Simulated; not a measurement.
Spin states of [GeCl4]+, started from a rough parent molecule geometry. Each multiplicity (2, 4) was relaxed separately from this start (or a copy with other small noise):

```xyz
5

Cl    -0.9277    -1.5178    -1.1454
Ge     0.0017    -0.0214    -0.0010
Cl     2.0519    -0.4349     0.1445
Cl    -0.2887     1.9021    -0.9426
Cl    -0.8372     0.0720     1.9446
```

Charge 1. Energies are electronic, without zero-point terms. Only these multiplicities were tried. The multiplicity alone is fixed; the spatial state is the one that the search reached.

### Question
Which multiplicity is lowest with B3LYP (VWN5)/def2-TZVP (unrestricted), and by how much?

### Answer
Doublet < quartet. The doublet lies lowest; the quartet follows 64.3 kcal/mol above it.

| state | ΔE (kcal/mol) | <S²> | point group | bonding | Hessian |
|---|---|---|---|---|---|
| doublet | 0.0 | 0.76 | C2v | same bonds, four-coordinate with largest angles of 119° and 113°, with one short Cl···Cl contact across the 77° angle | minimum |
| quartet | 64.3 | 3.76 | C2 | same bonds, four-coordinate with largest angles of 178° and 108°, with two short Cl···Cl contacts of 2.73 Å | minimum |

- doublet: distances Ge2–Cl1 2.080 Å, Ge2–Cl3 2.080 Å, Ge2–Cl4 2.221 Å, Ge2–Cl5 2.221 Å; angles at Ge2 77, 113, 113, 113, 113, 119°.
- quartet: distances Ge2–Cl1 2.373 Å, Ge2–Cl3 2.246 Å, Ge2–Cl4 2.246 Å, Ge2–Cl5 2.373 Å; angles at Ge2 72, 72, 106, 107, 108, 178°.
